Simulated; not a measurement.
Results of a calculation; reference values are marked as such.
Q: The table gives one normalised radial function P(r) = r R(r) of Cm+ in [Rn] 5f8 7p1 (r in bohr). Level of theory: scalar-relativistic Kohn-Sham, PBE, spin-polarised, spherical densities, finite nucleus; open shells are filled with parallel spins first (spin-orbit coupling, left out, can overturn this in heavy ions); Fermi nuclear charge, rms radius 5.8153 fm (a radial shooting solver on a logarithmic mesh with Libxc functionals).

| r | P |
|---|---|
| 0.001187 | 0.0010 |
| 0.001404 | 0.0013 |
| 0.001648 | 0.0017 |
| 0.001934 | 0.0022 |
| 0.002288 | 0.0028 |
| 0.002684 | 0.0036 |
| 0.003176 | 0.0047 |
| 0.003727 | 0.0060 |
| 0.004408 | 0.0077 |
| 0.005173 | 0.0097 |
| 0.006071 | 0.0122 |
| 0.007181 | 0.0154 |
| 0.008427 | 0.0190 |
| 0.009969 | 0.0235 |
| 0.0117 | 0.0284 |
| 0.01384 | 0.0340 |
| 0.01624 | 0.0394 |
| 0.01906 | 0.0446 |
| 0.02254 | 0.0488 |
| 0.02646 | 0.0508 |
| 0.0313 | 0.0493 |
| 0.03673 | 0.0433 |
| 0.04344 | 0.0309 |
| 0.05098 | 0.0132 |
| 0.05983 | -0.0093 |
| 0.07077 | -0.0351 |
| 0.08305 | -0.0566 |
| 0.09825 | -0.0690 |
| 0.1153 | -0.0647 |
| 0.1364 | -0.0395 |
| 0.16 | 0.0014 |
| 0.1878 | 0.0487 |
| 0.2222 | 0.0873 |
| 0.2607 | 0.0960 |
| 0.3084 | 0.0648 |
| 0.3619 | 0.0016 |
| 0.4282 | -0.0765 |
| 0.5024 | -0.1308 |
| 0.5896 | -0.1379 |
| 0.6975 | -0.0836 |
| 0.8185 | 0.0134 |
| 0.9682 | 0.1277 |
| 1.136 | 0.2097 |
| 1.344 | 0.2364 |
| 1.577 | 0.1934 |
| 1.851 | 0.0900 |
| 2.19 | -0.0620 |
| 2.57 | -0.2197 |
| 3.04 | -0.3687 |
| 3.567 | -0.4713 |
| 4.22 | -0.5245 |
| 4.952 | -0.5073 |
| 5.811 | -0.4252 |
| 6.874 | -0.3048 |
| 8.067 | -0.1928 |
| 9.542 | -0.1001 |
| 11.2 | -0.0438 |
| 13.25 | -0.0145 |
| 15.54 | -0.0039 |

Which n and l does it have? It may be an empty orbital.

A: n = 7, l = 1: the number of nodes gives n - l - 1 = 5, the rise at small r (about r^(l+1), flatter next to the nucleus through relativity) gives l, and the extent must fit the shell. The curve is that of 7p up; the table hardly tells the two spins apart. 7p up: eigenvalue -6.225 eV, 5 radial nodes at r = 0.0562, 0.159, 0.363, 0.802, 2.05 bohr, <r> = 4.90 bohr, 90 % of the charge inside 7.04 bohr.

Time and hardware: the calculation behind this took 0.3 s of wall time on one thread (processor not recorded).
